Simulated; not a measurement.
Values are calculated unless marked as measured or tabulated.
Q: Cf XXXII, configuration [Kr] 4d10 4f14 5s2 5p5. Level of theory: non-relativistic Kohn-Sham, PBE, spin-polarised, spherical densities, point nucleus; open shells are filled with parallel spins first (spin-orbit coupling, left out, can overturn this in heavy ions); relativity is left out, which matters for an element this heavy (a radial shooting solver on a logarithmic mesh with Libxc functionals). Some entries of the table are withheld. Estimate them.

orbital,occ.,eigenvalue (eV),<r> (bohr)
1s up,1,-115460.9,0.01542
1s down,1,-115460.6,0.01542
2s up,1,-21032.16,0.06438
2s down,1,-21031.99,0.06438
2p up,3,-20422.58,0.05425
2p down,3,-20422.29,0.05425
3s up,1,-6065.697,0.1593
3s down,1,-6065.494,0.1593
3p up,3,-5764.012,0.1508
3p down,3,-5763.757,0.1508
3d up,5,-5201.593,0.1303
3d down,5,-5201.345,0.1303
4s up,1,-2205.423,0.3334
4s down,1,-2205.024,0.3333
4p up,3,-2062.496,0.3312
4p down,3,-2062.065,0.3311
4d up,5,(1),0.3238
4d down,5,(2),0.3237
4f up,7,-1425.127,0.3034
4f down,7,-1424.695,0.3032
5s up,1,-1071.880,0.6239
5s down,1,-1069.461,0.6238
5p up,3,-1008.537,0.6346
5p down,2,-1006.129,0.6346

A: 
(1) 4d up eigenvalue (eV): -1795.768
(2) 4d down eigenvalue (eV): -1795.322

Timing: the run behind this took 0.21 s (wall time) on one thread (processor not recorded).
